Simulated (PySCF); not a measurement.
Substituent effects on chemical shifts

Parent skeleton `[GaH3:1]`; one hydrogen on atom 1 is replaced by X. Hydrogens on one atom are averaged.

- geometry: PBE0-D3(BJ)/def2-SVP
- PBE0/pcSseg-1 with gauge-including orbitals
- program: PySCF 2.14.0 with density-fitted response routines
- single conformer, fast rotation and ring inversion assumed for equivalent nuclei, non-relativistic, gas phase

References, each an isolated molecule treated in the same way: ⁷¹Ga (σ = 1710.18 ppm) vs GaH4-; ¹H (σ = 31.27 ppm) vs TMS.

Parent (X = H): Ga1 579.6, H(Ga1) 6.26 ppm. Effects are Δδ = δ(X) − δ(H), positive for deshielding.

(1) Give Δδ (ppm) for X = propynyl, SSiH3, NMe2, NHCH3, isopropenyl, Cl, C2H5.

(2) Which position responds most, and to which substituents?

## Answers

(1) 
| X | SMILES | Ga1 | H(Ga1) |
| --- | --- | --- | --- |
| propynyl | CC#[C][GaH2] | -125.1 | -0.67 |
| SSiH3 | [SiH3][S][GaH2] | -46.3 | -0.10 |
| NMe2 | C[N](C)[GaH2] | -181.9 | -1.18 |
| NHCH3 | C[NH][GaH2] | -186.0 | -1.22 |
| isopropenyl | C=[C](C)[GaH2] | -37.3 | -0.30 |
| Cl | [Cl][GaH2] | -104.7 | -0.23 |
| C2H5 | C[CH2][GaH2] | +63.4 | +0.04 |

(2) Ga1: from -186.0 ppm with NHCH3 to +63.4 ppm with C2H5.

Run times: 8 timed runs behind this (PBE0/pcSseg-1 NMR shielding; inputs of 4 to 12 atoms) took 2.5 to 50 s of wall time each (median 9.3 s), on one thread of various Arm Neoverse and Intel Xeon processors (where recorded). Some hosts were shared, so the times are rough.
